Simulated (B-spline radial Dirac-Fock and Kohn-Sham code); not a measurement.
Photoemission from Th at Ag Lα (2984.4 eV), detector at θ = 30°, φ = 0°

System: the Th atom, [Rn] 6d2 7s2. Model: Dirac-Hartree-Slater photoionisation with a Latter tail; cross sections with all multipoles, angular parameters from the dipole term and its interference with E2. Program: a B-spline atomic structure program. Thresholds are tabulated edges, those marked * orbital energies of the model. For linearly polarised light dσ/dΩ = σ/(4π) [1 + β P₂(cos θ) + (δ + γ cos²θ) sin θ cos φ], with θ from the polarisation vector and φ the angle between the beam and the projection of the electron momentum on the plane normal to the polarisation. The dipole factor is 1 + βP₂ and the non-dipole term is the rest of the bracket. Open shells are filled statistically over j.

```
subshell  threshold (eV)  σ (kb)     β      γ       δ  dipole factor  non-dipole term  dσ/dΩ (kb/sr)
      4s          1330.0    11.4  1.75   0.72  -0.001          2.094           +0.271           2.15
   4p1/2          1168.0    13.7  1.55   0.41   0.000          1.971           +0.154           2.32
   4p3/2           966.4    36.7  1.52   0.14   0.000          1.948           +0.054           5.85
   4d3/2           712.1    44.7  1.27  -0.05   0.022          1.797           -0.008           6.37
   4d5/2           675.2    62.7  1.34  -0.02   0.020          1.837           +0.001           9.17
   4f5/2           342.4    29.9  1.07   0.46   0.126          1.671           +0.237           4.53
   4f7/2           333.1    37.3  1.06   0.49   0.126          1.660           +0.246           5.66
      5s           290.0    3.28  1.79   0.47  -0.002          2.117           +0.174          0.598
   5p1/2           229.0    3.65  1.68   0.19  -0.010          2.053           +0.066          0.616
   5p3/2           182.0    8.82  1.63   0.04  -0.003          2.020           +0.012           1.43
   5d3/2           92.50    8.14  1.39   0.00   0.024          1.866           +0.013           1.22
   5d5/2           85.40    11.3  1.41   0.04   0.021          1.881           +0.026           1.71
      6s          50.02*   0.713  1.79   0.42  -0.003          2.121           +0.157          0.129
   6p1/2          32.99*   0.685  1.70   0.16  -0.010          2.065           +0.053          0.115
   6p3/2          24.46*    1.53  1.65   0.02  -0.003          2.031           +0.007          0.248
   6d3/2           5.19*   0.145  1.40   0.01   0.024          1.875           +0.016         0.0219
   6d5/2           4.57*   0.188  1.42   0.05   0.021          1.887           +0.029         0.0287
      7s           5.73*  0.0840  1.79   0.41  -0.003          2.122           +0.153         0.0152
```

Values without a named source are computed, but for edge energies of neutral atoms, which are taken from tables.
